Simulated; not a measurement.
A nudged elastic band was laid between two geometries of BClH3N + H2O (9 atoms, charge 0, multiplicity 1).

Theory: RKS B3LYP-D4/6-31G* in the program.

```yaml
movable_images: 9
climbing_image: yes
spring: 5.0 eV/Å²
optimiser: quadratic models (default)
start_path: through a guess of the saddle point
force_threshold: 0.05 eV/Å
iteration_limit: 60
end_points: relaxed
```

First end point:

```xyz
9
Properties=species:S:1:pos:R:3
B 0.134 -0.367 -0.195
H 0.102 -0.833 0.897
N 1.316 -0.202 -0.900
H 2.216 -0.378 -0.476
H 1.363 0.194 -1.829
Cl -1.430 0.016 -1.008
O -0.248 2.140 1.266
H -0.840 2.191 0.499
H -0.758 1.615 1.902
```

Last end point:

```xyz
9
Properties=species:S:1:pos:R:3
B 0.065 0.545 -0.829
H -0.437 0.367 3.315
N 1.330 0.043 -1.141
H 1.497 -0.615 -1.887
H 2.151 0.317 -0.620
Cl -1.359 0.006 -1.804
O -0.106 1.432 0.197
H -1.029 1.700 0.302
H -0.258 0.581 2.625
```

(1) Which bonds break or form, and what moves?

(2) Give the energies along the band, and the barrier.

(3) What is the geometry of the highest image?

The band took 37 iterations and roughly 12 core-minutes.

Answers

(1) Bonds broken: B1–H2, O7–H9. Bonds formed: B1–O7, H2–H9. BClH3N + H2O becomes BClH3NO + H2.

(2) The run converged. The highest image is number 5 of 0 to 10, 147.8 kJ/mol above the first end and 250.4 kJ/mol above the last; the last end lies 102.6 kJ/mol below the first. The profile has 2 maxima (images 3, 5) with wells between them (image 4): this band takes more than one step, which may be the mechanism or a detour left from its start path. Neighbouring images differ by up to 2.0 eV, so the band resolves the path poorly. A vibrational analysis at the climbing image gives one clearly imaginary mode, 1535i cm⁻¹: a first-order saddle point. The orbitals stay closed-shell, which can raise the energy where a bond breaks towards radicals; this wasn't checked here.

| image | path coordinate (Å) | energy (kJ/mol) | B1–H2 (Å) | O7–H9 (Å) | B1–O7 (Å) |
| --- | --- | --- | --- | --- | --- |
| 0 | 0.00 | 0.0 | 1.19 | 0.97 | 2.93 |
| 1 | 1.02 | 26.6 | 1.19 | 0.97 | 2.13 |
| 2 | 2.03 | 50.7 | 1.20 | 0.97 | 1.71 |
| 3 | 3.05 | 56.2 | 1.20 | 0.97 | 1.88 |
| 4 | 4.06 | 32.8 | 1.20 | 0.97 | 2.32 |
| 5 | 5.08 | 147.8 | 1.40 | 1.22 | 1.58 |
| 6 | 5.83 | -43.8 | 2.09 | 1.91 | 1.38 |
| 7 | 6.58 | -95.8 | 2.78 | 2.50 | 1.37 |
| 8 | 7.33 | -101.1 | 3.43 | 2.65 | 1.37 |
| 9 | 8.09 | -102.2 | 3.83 | 2.60 | 1.37 |
| 10 | 8.84 | -102.6 | 4.18 | 2.58 | 1.37 |

(3) 
```xyz
9
Properties=species:S:1:pos:R:3:forces:R:3
B 0.031 0.291 -0.022 0.00 0.00 0.00
H 0.086 -0.121 1.313 0.00 0.00 0.00
N 1.213 0.127 -0.805 0.00 0.00 0.00
H 1.370 -0.759 -1.267 0.00 0.00 0.00
H 2.075 0.545 -0.479 0.00 0.00 0.00
Cl -1.509 -0.462 -0.666 0.00 0.00 0.00
O -0.175 1.778 0.469 0.00 0.00 0.00
H -1.088 2.059 0.275 0.00 0.00 0.00
H -0.148 0.918 1.339 0.00 0.00 0.00
```

Run time: 12 min on 1 thread of Intel(R) Xeon(R) Platinum 8488C (Sapphire Rapids), with other jobs on the host, peak memory 0.18 GiB.
